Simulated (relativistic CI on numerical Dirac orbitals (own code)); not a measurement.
Computed by Dirac-Coulomb-Breit CI, orbitals from a KLI potential per configuration, QED by a radiative potential, unscaled Slater integrals (own radial code, finite nucleus).

The strongest absorption lines from the ground level of an ion, among the configurations computed and to levels below about 428 eV (vacuum wavelength in Å, gf): 32.913 (1.5), 37.903 (4.8), 37.920 (2.3), 38.160 (2.9), 45.813 (13), 45.851 (26), 46.053 (18), 56.661 (1.6).

Problem. Which ion is it?
A. Rg XXXVII
B. Fl XXXVIII
C. Rg XXXV
D. Ts XLI

Solution. C. Rg XXXV has 77 electrons and the ground level 5s²5p⁶5d⁹ ²D5/2; the strongest line goes to 5s²5p⁶5d⁸5f ²F°7/2. The pattern of lines fixes the number of electrons, and along that sequence the line energies rise steadily with the charge (about as its square where n changes within one kind of shell, about linearly where n is kept but much faster in heavy ions where fine structure, which grows about as Z⁴, sets the gap, and irregularly where shells cross), which fixes Z. Configurations outside the model, such as inner-shell arrays, can give stronger lines. At this charge energies of transitions that change n are usually good to better than 1 %, and those within a shell (Δn = 0) to a few per cent.

LS names give the leading component of a level, which can be under half, so a name can repeat, a term be missing and a line seem to break the LS rules.

Cost: the run behind this took 4.6 s of wall time on one thread of Arm Neoverse N1. The host was shared with other jobs, which can slow a run.
